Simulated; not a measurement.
The potassium ion K10+, configuration [He] 2s2 2p5 (the NIST ground configuration).

All-electron calculation, scalar-relativistic Kohn-Sham, PBEsol, spin-polarised, spherical densities, finite nucleus; open shells are filled with parallel spins first; Fermi nuclear charge, rms radius 3.4349 fm. Program: a radial shooting solver on a logarithmic mesh with Libxc functionals.

Energy parts (Ry):
part                       energy
total                 -1108.76711
kinetic                1116.26767
electron-nucleus      -2452.02393
Hartree                 277.72004
exchange-correlation    -50.73089

Orbitals (lengths in bohr, moments of r in powers of bohr; r(90%) holds 90 % of the orbital's charge):
orbital  occ.  eigenvalue (Ry)  r(90%)      <r>
1s up       1        -279.9608   0.145  0.08104
1s down     1        -279.7541   0.145  0.08098
2s up       1        -44.66799   0.580   0.3744
2s down     1        -44.31807   0.582   0.3755
2p up       3        -39.71615   0.546   0.3332
2p down     2        -39.30686   0.548   0.3347
3s up       0        -15.82448    1.42   0.9746
3s down     0        -15.74728    1.42   0.9780
3p up       0        -14.41257    1.44   0.9738
3p down     0        -14.32891    1.45   0.9784
3d up       0        -12.54533    1.39   0.9105
3d down     0        -12.45944    1.40   0.9171

The highest occupied level is 2p down at -534.80 eV. Summed over all electrons, <r^2> = 1.033 bohr^2, which gives a Langevin (diamagnetic) susceptibility term of -0.818 x 10^-6 cm^3/mol. The spin density at the nucleus is -0.710 e/bohr^3 (1s -2.478, 2s 1.768). The density falls to 0.001 e/bohr^3 at r = 1.19 bohr. Spin moment in Bohr magnetons: 1. The electron density at the nucleus is 5187 e/bohr^3 (large components only). For comparison, the ionisation energy in NIST's Atomic Spectra Database is 566 eV (semi-empirical). In exact Kohn-Sham theory the highest level is minus the ionisation energy, but local and semilocal functionals leave it too shallow, through self-interaction and a potential that decays too fast; potentials with the right tail come closer.

The run behind this took 0.06 s (wall time) on one thread (processor not recorded).
